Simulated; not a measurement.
Results of a calculation; reference values are marked as such.
Lu2+, 69 electrons, occupied as [Xe] 4f13 5d1 6p1 (not the ground configuration). Level of theory: scalar-relativistic Kohn-Sham, SCAN, spin-polarised, spherical densities, finite nucleus; open shells are filled with parallel spins first (spin-orbit coupling, left out, can overturn this in heavy ions); meta-GGA in the generalised Kohn-Sham scheme; Fermi nuclear charge, rms radius 5.37 fm (a radial shooting solver on a logarithmic mesh with Libxc functionals).

Normalised radial functions P(r) = r R(r), r in bohr:

r	5p up	6p up
0.002074	0.0048	0.0017
0.003273	0.0103	0.0037
0.005205	0.0221	0.0080
0.008279	0.0459	0.0166
0.01306	0.0891	0.0321
0.02077	0.1571	0.0567
0.03304	0.2270	0.0819
0.05213	0.2148	0.0773
0.0829	0.0026	0.0006
0.1319	-0.3060	-0.1104
0.208	-0.1870	-0.0658
0.3309	0.4105	0.1491
0.5262	0.2760	0.0871
0.8302	-0.6750	-0.2522
1.32	-0.9635	-0.2060
2.1	-0.4461	0.3125
3.313	-0.0727	0.6191
5.269	-0.0031	0.3243
8.381	0.0000	0.0395

5p up: eigenvalue -54.650 eV, 3 radial nodes at r = 0.0832, 0.242, 0.608 bohr, <r> = 1.35 bohr, 90 % of the charge inside 1.97 bohr. 6p up: eigenvalue -14.010 eV, 4 radial nodes at r = 0.0831, 0.241, 0.594, 1.62 bohr, <r> = 3.61 bohr, 90 % of the charge inside 5.14 bohr.

Empty levels of this run are not shown, since the potential may be unsettled where no density lies.

The run behind this needed 0.24 s (wall time) on one thread of Arm Neoverse V2. The host was shared with other jobs, which can slow a run.
